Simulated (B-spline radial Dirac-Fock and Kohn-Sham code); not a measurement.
Method: multi-electron Dirac-Fock with separately optimised hole states, Breit and Lamb-shift corrections added in first order. Computed with a B-spline atomic structure program. Free atoms and ions in their tabulated ground configurations, energies from the vacuum level.

Question: Order these levels by binding energy, lowest first.
A. La⁵⁺ 3s
B. Tm⁴⁺ 3d3/2
C. Sb⁴⁺ 3p3/2
D. Eu⁶⁺ 3d5/2
E. U⁺ 4p3/2
F. Hs²⁺ 4p3/2

Answer: C (822.9 eV), E (1065.6 eV), D (1232.5 eV), A (1438.4 eV), B (1576.3 eV), F (1830.3 eV).
